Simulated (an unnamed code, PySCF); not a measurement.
Energy difference R1 + R2 → 2 P1, each structure at its B3LYP-D3(BJ)/def2-TZVP stationary point, reached from a drawn start (curvature not checked).
P1: BHO2 (SMILES O=BO), charge 0, multiplicity 1.
R1: B2O3 (SMILES O=BOB=O), charge 0, multiplicity 1.
R2, H2O (SMILES O) (charge 0, multiplicity 1):
| atom | x (Å) | y (Å) | z (Å) |
|---|---|---|---|
| O | 0.0000 | 0.0000 | 0.3896 |
| H | 0.0000 | 0.7650 | -0.1949 |
| H | 0.0000 | -0.7650 | -0.1949 |

P less R. No zero-point or thermal terms. One arrangement of each flexible species, with no search for the lowest.

Frozen-core correlation throughout. CBS(a, b) extrapolates the correlation energy as X⁻³ and adds the Hartree–Fock energy of set b.

Programs: unnamed code (Gaussian basis) for Hartree–Fock, density functionals and correlated methods; PySCF for the D3/D4 terms. All values are computed, each at the level named.

PBE/def2-TZVPP gives -29.2 kJ/mol for the reaction energy.

**Question.** Predict the shift from PBE, with its sign, for: PBE-D3(BJ)/def2-TZVPP, r2SCAN/def2-TZVPP, B3LYP/def2-TZVPP, wB97M-V/def2-TZVPP, B2PLYP/def2-TZVPP, MP2/CBS(cc-pVTZ, cc-pVQZ), CCSD(T)/CBS(cc-pVTZ, cc-pVQZ).

**Answer.** PBE-D3(BJ)/def2-TZVPP 1.0; r2SCAN/def2-TZVPP -0.1; B3LYP/def2-TZVPP 2.6; wB97M-V/def2-TZVPP 1.2; B2PLYP/def2-TZVPP 3.7; MP2/CBS(cc-pVTZ, cc-pVQZ) 5.1; CCSD(T)/CBS(cc-pVTZ, cc-pVQZ) 4.9 kJ/mol. 6 of 7 lie above PBE; the widest gap is to MP2/CBS(cc-pVTZ, cc-pVQZ).

The unnamed code is a first-principles code.
